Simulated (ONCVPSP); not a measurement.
U (Z = 92): one change to an ONCV potential, before and after

```json
{"Element": "uranium", "Generator": "ONCVPSP 4.0.1", "Type": "optimised norm-conserving Vanderbilt (ONCV)", "Functional": "LDA (Perdew-Zunger)", "Relativity": "scalar-relativistic", "Frozen core": "[Xe] 4f14 5d10", "Valence charge": "14", "Reference configuration": "5f3 6s2 6p6 6d1.5 7s1.5", "Partial waves": "6s+7s: rc 2.60 bohr, ncon 3, nbas 7, qcut 5.7 1/bohr, 2 projectors; 6p: rc 2.70 bohr, ncon 4, nbas 7, qcut 5.8 1/bohr, 1 projector; 6d: rc 4.00 bohr, ncon 4, nbas 8, qcut 3.2 1/bohr, 1 projector; 5f: rc 1.40 bohr, ncon 3, nbas 8, qcut 8.5 1/bohr, 2 projectors, debl 2.3 Ha", "Local potential": "polynomial inside 1.00 bohr (lpopt 5, dvloc0 4 Ha)", "Core correction": "polynomial model core, fcfact 0.7"}
```

All-electron outer shells of the reference configuration (LDA (Perdew-Zunger), scalar-relativistic, ld1.x):

```csv
shell,level (eV),outermost node (bohr),outermost maximum (bohr)
5d,-98.58,0.43,0.80
6s,-47.64,0.78,1.35
6p,-22.96,0.89,1.61
7s,-4.25,1.75,3.46
5f,-3.07,0.44,1.07
6d,-2.24,1.07,2.44
```

Change: d: nproj 3.

Cutoffs: the cutoffs (Ha) at which the residual kinetic energy of the hardest occupied pseudo-wave falls to 1 and 0.1 mHa per electron; they do not see the model core or the augmentation charge, which bear on the density cutoff. Errors are all-electron minus pseudo energies relative to the spin-unpolarised reference configuration.

**Question.** What does the change do?

**Answer.** The potential gets neither clearly harder nor softer (46 Ha and 153 Ha → 46 Ha and 153 Ha); both files keep a bound ghost (d, p, s); of the 4 tests that both files solve, the error grows in 0 and shrinks in 2 by more than 15 % and 0.3 meV (median size 6.7 → 4.7 meV); the range in which the d phases agree widens (upper end 0.4 → 4.3).

```tsv
quantity	base	changed
cutoff, loose	46 Ha	46 Ha
cutoff, tight	153 Ha	153 Ha
bound ghosts	s, p, d	s, p, d
GHOST(+) flags under 300 eV	none	none
error for 5f3 6s2 6p6 6d1 7s2, meV [ΔE -0.98 eV]	+1.0	+1.0
error for 5f3 6s2 6p6 6d1 7s1, meV [ΔE 5.95 eV]	-2.1	-1.5
error for 5f3 6s2 6p6 6d1 7s0, meV [ΔE 18.29 eV]	-11	-8.0
error for 5f4 6s2 6p6 6d0 7s2, meV [ΔE -1.08 eV]	-110	-110
s: phases at 2.64 bohr within 0.05 rad from the reference energy up to (Ha; the scan ends near 5)	3.0	3.0
p: phases at 2.74 bohr within 0.05 rad from the reference energy up to (Ha; the scan ends near 5)	0.2	0.2
d: phases at 4.07 bohr within 0.05 rad from the reference energy up to (Ha; the scan ends near 5)	0.4	4.3
f: phases at 1.42 bohr within 0.05 rad from the reference energy up to (Ha; the scan ends near 5)	4.7	4.7
rms error of d²Exc/dni dnj with the model core, mHa	0.84	0.84
```

 A true bound ghost makes a file unfit for plane-wave use even where its test errors are small: the radial tests pick states by their node count and pass the ghost by.

The phases are scanned on a grid, which can step over a narrow ghost, so a range of agreement may be shorter than given.

Cost: of two timed runs behind this, the shorter took 7.4 s of wall time and the longer 9.2 s, on one thread (processor not recorded).
